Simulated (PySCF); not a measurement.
Isomers of C2H7F3OSi2. Theory: PySCF 2.14.0, density-fitted response routines, TDDFT PBE0/def2-SVPD, vertical, gas phase, core orbitals frozen in the response. Geometries: GFN2-xTB; one conformer of each isolated species. Triplets are in the Tamm–Dancoff approximation.

Problem. Rank by computed lowest singlet excitation energy, lowest first.
A. `O[SiH2]C[SiH2]C(F)(F)F`
B. `FCC(F)(F)[SiH2]O[SiH3]`
C. `[SiH2]([SiH2]C(F)(F)F)OC`
D. `O(CC[SiH3])[Si](F)(F)F`
E. `FC(F)(F)[SiH2]OC[SiH3]`

Solution. C (6.21 eV), E (6.40 eV), B (6.88 eV), A (7.40 eV), D (8.18 eV).

```csv
SMILES,S1 (eV),HOMO (eV),first f ≥ 0.01 (nm),LUMO (eV),gap (eV),S1 mainly
CO[SiH2][SiH2]C(F)(F)F,6.21,-8.57,194,-1.01,7.57,H→L (98%)
FC(F)(F)[SiH2]OC[SiH3],6.40,-8.20,167,-0.43,7.77,H→L (98%)
FCC(F)(F)[SiH2]O[SiH3],6.88,-8.38,160,-0.23,8.14,H→L (96%)
O[SiH2]C[SiH2]C(F)(F)F,7.40,-8.69,163,0.00,8.69,H→L+1 (70%)
F[Si](F)(F)OCC[SiH3],8.18,-9.45,149,-0.04,9.40,H-1→L (92%)
```

H and L stand for HOMO and LUMO.

- `CO[SiH2][SiH2]C(F)(F)F`: Löwdin shares by element: HOMO oxygen 49%, silicon 14% or more, carbon 11% or more, hydrogen 8% or more (atoms not listed hold the other 19%); LUMO silicon 55%, hydrogen 13% or more (atoms not listed hold the other 32%).
- `FC(F)(F)[SiH2]OC[SiH3]`: Löwdin shares by element: HOMO oxygen 38%, silicon 21%, carbon 21% or more (atoms not listed hold the other 19%); LUMO silicon 38%, carbon 10% or more, hydrogen 8% or more (atoms not listed hold the other 44%).
- `FCC(F)(F)[SiH2]O[SiH3]`: Löwdin shares by element: HOMO carbon 21% or more, oxygen 17%, silicon 14% or more, fluorine 10% or more (atoms not listed hold the other 38%); LUMO silicon 42%, oxygen 10%, hydrogen 8% or more (atoms not listed hold the other 41%).
- `O[SiH2]C[SiH2]C(F)(F)F`: Löwdin shares by element: HOMO oxygen 31%, carbon 25% or more, silicon 18% or more, hydrogen 9% or more (atoms not listed hold the other 17%); LUMO silicon 32% or more, hydrogen 20% or more, carbon 10% or more (atoms not listed hold the other 37%).
- `F[Si](F)(F)OCC[SiH3]`: Löwdin shares by element: HOMO carbon 35% or more, silicon 24% or more, oxygen 14%, hydrogen 6% or more (atoms not listed hold the other 21%); LUMO silicon 42%, carbon 10% or more, oxygen 6% (atoms not listed hold the other 42%).

Timing: 5 timed runs behind this (TDDFT PBE0/def2-SVPD; inputs of 15 atoms) took 54 s to 2.3 min of wall time each (median 68 s), on one thread of Intel Xeon Platinum 8259CL or Intel Xeon at 2.5 GHz. The hosts were shared with other jobs, which can slow a run.
